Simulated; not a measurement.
Cu(py)(NH2) (C₅H₇CuN₂). Charge 0, multiplicity 1. Geometry B3LYP-D4/def2-SVP.

Cartesian coordinates in Å:
```
Cu 0.5622 1.4003 -1.5459
N 0.0274 0.1611 -0.1864
C -0.3316 0.5919 1.0402
C -0.7230 -0.2761 2.0553
C -0.7466 -1.6492 1.8013
C -0.3759 -2.0975 0.5315
C 0.0032 -1.1652 -0.4297
H -0.3000 1.6716 1.2020
H -1.0047 0.1258 3.0303
H -1.0498 -2.3560 2.5771
H -0.3786 -3.1600 0.2815
H 0.3002 -1.4781 -1.4331
N 0.9623 2.5883 -2.8744
H 1.4106 3.4352 -2.5113
H 1.6440 2.2079 -3.5383
```

HSE06 is defined as in plane-wave codes, on full-range PBE exchange. The restricted singlet is unstable towards broken spin symmetry in Hartree–Fock (as tested in another run); at PBE-D4/def2-SVP, PBE-D4/def2-TZVPD, PBE0-D4/def2-SVP, PBE0-D4/def2-TZVP and others this wasn't settled.

**Question.** Estimate the orbital energies around the gap (eV) with PBE-D4/def2-SVP, PBE-D4/def2-TZVPD, PBE0-D4/def2-SVP, PBE0-D4/def2-TZVP, HSE06-D4/def2-TZVPD.

**Answer.** 
| orbital | PBE-D4/def2-SVP | PBE-D4/def2-TZVPD | PBE0-D4/def2-SVP | PBE0-D4/def2-TZVP | HSE06-D4/def2-TZVPD |
| --- | --- | --- | --- | --- | --- |
| HOMO−9 | -8.60 | -8.86 | -10.24 | -10.36 | -9.99 |
| HOMO−8 | -8.01 | -8.23 | -9.44 | -9.50 | -9.12 |
| HOMO−7 | -7.23 | -7.43 | -8.51 | -8.55 | -8.17 |
| HOMO−6 | -6.97 | -7.35 | -8.11 | -8.44 | -8.16 |
| HOMO−5 | -5.42 | -5.84 | -6.89 | -7.23 | -6.90 |
| HOMO−4 | -4.97 | -5.35 | -6.71 | -7.05 | -6.71 |
| HOMO−3 | -4.80 | -5.31 | -6.65 | -7.05 | -6.70 |
| HOMO−2 | -4.79 | -5.31 | -6.64 | -7.04 | -6.69 |
| HOMO−1 | -4.52 | -4.87 | -5.60 | -5.91 | -5.59 |
| HOMO | -3.49 | -4.04 | -4.39 | -4.82 | -4.58 |
| LUMO | -2.41 | -2.72 | -1.82 | -1.96 | -2.38 |
| LUMO+1 | -1.94 | -2.21 | -1.23 | -1.36 | -1.78 |
| LUMO+2 | -0.20 | -0.78 | 0.60 | 0.40 | -0.52 |
| LUMO+3 | 0.89 | -0.19 | 1.62 | 1.24 | 0.08 |
| LUMO+4 | 1.28 | -0.18 | 2.15 | 1.46 | 0.14 |
| LUMO+5 | 1.74 | 0.28 | 2.80 | 1.96 | 0.54 |

Run times: 5 timed runs behind this (inputs of 15 atoms) took 4.1 to 15 s of wall time each (median 12 s), on 2 threads of AMD EPYC 7R13, plus one NVIDIA H100 GPU for 3 of the runs. Among them: PBE-D4/def2-SVP single point, 4.1 s on 2 threads; PBE0-D4/def2-SVP single point, 6.5 s on 2 threads; PBE0-D4/def2-TZVP single point, 12 s on one NVIDIA H100 GPU, with 2 threads; PBE-D4/def2-TZVPD single point, 15 s on one NVIDIA H100 GPU, with 2 threads. The times give a sense of scale, and aren't a controlled comparison. The hosts and some GPUs were shared, so the times are rough. The program was a development build.
